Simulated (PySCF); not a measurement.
From one molecule to another.

First species: C₂H₆OSi.
Atom-mapped SMILES: `[CH2:1]=[CH:2][SiH2:3][OH:4]` (hydrogens: H5, H6 on C1; H7 on C2; H8, H9 on Si3; H10 on O4)

Second species: (1E)-1-bromo-2-[(2-methoxyethyl)selanyl]hex-1-ene, C9H17BrOSe.
SMILES: `CCCC/C(=C\Br)[Se]CCOC`

Levels: CAM-B3LYP/def2-SVPD for HOMO energy, LUMO energy, HOMO–LUMO gap and static isotropic polarisability; TDDFT CAM-B3LYP/def2-SVPD for lowest singlet excitation; TDA CAM-B3LYP/def2-SVPD for lowest triplet excitation (Tamm–Dancoff). Geometries: PBE0-D3(BJ)/def2-SVP. All species are isolated and taken at one optimised geometry, non-relativistic unless stated; the electronic structure was computed with PySCF and density fitting.

Dipoles, sizes and rotational constants follow the conformer. The torsions of the flexible species, by atom-mapped SMILES:
- `[CH2:1]=[CH:2][SiH2:3][OH:4]`: C1–C2–Si3–O4 9°, H–O4–Si3–C2 68°

The conformers of `CCCC/C(=C\Br)[Se]CCOC` aren't listed.

Values for the first species:

- HOMO energy: -9.32 eV
- LUMO energy: 0.56 eV
- HOMO–LUMO gap: 9.88 eV
- Lowest singlet excitation: 6.63 eV
- Lowest triplet excitation (Tamm–Dancoff): 4.21 eV
- Static isotropic polarisability: 55.7 au

Q: Estimate the same properties for the second species, and the change in each.

A: 
```
                                property     first    second  second less first
                             HOMO energy  -9.32 eV  -7.41 eV           +1.91 eV
                             LUMO energy   0.56 eV   0.67 eV           +0.11 eV
                           HOMO–LUMO gap   9.88 eV   8.08 eV           -1.80 eV
               lowest singlet excitation   6.63 eV   4.73 eV           -1.90 eV
lowest triplet excitation (Tamm–Dancoff)   4.21 eV   3.75 eV           -0.46 eV
         static isotropic polarisability   55.7 au  170.7 au          +115.0 au
```

On the first: The vertical singlet–triplet gap S1 − T1 is 2.42 eV (TDDFT singlet less Tamm–Dancoff triplet; S1: HOMO−1→LUMO, weight 0.82; T1: HOMO→LUMO, weight 0.77). The polarisability is 8.25 Å³ as a volume (1 au = 0.148185 Å³), or 1.39 au for each of the 40 electrons.

On the second: The polarisability is 25.30 Å³ as a volume (1 au = 0.148185 Å³), or 1.15 au for each of the 148 electrons. The 10 singlets span 4.73 to 6.77 eV, and their oscillator strengths add up to 0.46. Relativistic effects, spin–orbit coupling among them, are left out although an element past zinc is present.

Run times: of two timed runs behind this (TDDFT CAM-B3LYP/def2-SVPD; inputs of 10 to 29 atoms), the shorter needed 36 s of wall time and the longer 7.2 min, on one thread of Arm Neoverse V2 (where recorded). Some hosts were shared with other jobs, which can slow a run.
